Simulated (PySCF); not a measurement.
CH6Cl2GeSi

CH6Cl2GeSi is a small molecule, neutral, singlet. The structure, one conformer, was relaxed in the gas phase by PBE0-D3(BJ)/def2-SVP. No frequency run checks that it is a minimum.

SMILES: C[Si](Cl)(Cl)[GeH3]

Coordinates in Å:
```
Si1    -0.014    0.643    0.383
C2      0.785   -0.625    1.486
Ge3    -0.695   -0.125   -1.757
Cl4     1.326    2.204    0.105
Cl5    -1.690    1.398    1.348
H6      0.093   -1.461    1.672
H7      1.698   -1.017    1.014
H8      1.054   -0.168    2.450
H9     -1.719   -1.264   -1.601
H10     0.523   -0.652   -2.537
H11    -1.336    1.034   -2.534
```

Shieldings: GIAO PBE0/pcSseg-1. Shifts are against computed references at the same level: C TMS (σ 184.4 ppm), H TMS (σ 31.27 ppm), Si TMS (σ 352.0 ppm). Core levels by delta-SCF with SCAN, pcX-2 on the ionised atom and pcseg-1 elsewhere, spin-free X2C (2p3/2 is the spin-free 2p value less a third of a first-order spin-orbit splitting); from the vacuum level, for chosen atoms.

Question: Give the shieldings and core levels atom by atom.

Answer: 
```
     atoms          bonded to  σ (ppm)  δ (ppm)  core level (eV)
       Si1  1 C + 2 Cl + 1 Ge    292.8     59.2     2p3/2 108.15
        C2         1 Si + 3 H    173.0     11.4        1s 290.78
       Ge3         1 Si + 3 H   1651.8        -                -
   Cl4 Cl5               1 Si    849.6        -     2p3/2 205.91
  H6 H7 H8                1 C    30.40     0.87                -
H9 H10 H11               1 Ge    27.61     3.66                -
```

Values are those of this one static structure, with the three H of a rotating XH3 group averaged; atoms that internal rotation interchanges would show their mean in an NMR spectrum.

Question: By CAM-B3LYP/def2-SVPD (TDDFT singlets, Tamm-Dancoff triplets, ionisation by delta-SCF), where does absorption start, and what does vertical ionisation take?

Answer: The lowest singlet lies at 6.85 eV (f 0.059), the strongest of the first 6 at 7.35 eV (f 0.231), the lowest triplet at 6.16 eV; vertical ionisation takes 10.11 eV.

Shieldings and excitations lack spin-orbit coupling, which matters at and next to atoms heavier than Zn.

The 3 runs behind this took 2.6 min in all, one thread each of Arm Neoverse V1 on a shared host, launched as `OMP_NUM_THREADS=1 python cluster_run.py task.json out`.
